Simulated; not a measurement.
Q: These are the eigenvalues of the occupied orbitals of an atom or ion with whole-number occupations (eV). All-electron calculation, Dirac Kohn-Sham, PBE, spin-unpolarised, spherical densities, finite nucleus; Fermi nuclear charge, rms radius of each element as measured or else 0.836 A^(1/3) + 0.57 fm. Program: a radial shooting solver on a logarithmic mesh with Libxc functionals.

1s1/2: -210979.2
2s1/2: -43648.39
2p1/2: -42721.21
2p3/2: -29402.78
3s1/2: -11799.36
3p1/2: -11306.58
3p3/2: -8066.019
3d3/2: -7256.599
3d5/2: -6730.128
4s1/2: -3436.722
4p1/2: -3186.152
4p3/2: -2251.824
4d3/2: -1854.748
4d5/2: -1710.256
4f5/2: -1190.716
4f7/2: -1147.706
5s1/2: -928.1013
5p1/2: -812.5597
5p3/2: -538.1289
5d3/2: -367.9496
5d5/2: -330.1674
6s1/2: -187.0910
6p1/2: -142.9340
5f5/2: -127.0111
5f7/2: -118.4847
6p3/2: -80.2789
6d3/2: -27.9614
6d5/2: -22.4235
7s1/2: -20.0868
7p1/2: -9.7260
7p3/2: -3.5827

Which element is it, and in what charge state? The configuration may be excited. Open shells, if any, fill j = l - 1/2 first.

A: Z = 116, livermorium, charge 0: Lv in [Rn] 5f14 6d10 7s2 7p4. The list shows which subshells hold electrons but not how many an open one holds; the 1s level, -7753.3 hartree, gives Z - s = 124.5 by -(Z - s)^2/2, which with screening and relativity narrows Z to a few neighbours, and the depths of the outer levels then fix element, charge and occupations together.

Run time: the run behind this took 0.2 s on one thread (processor not recorded).
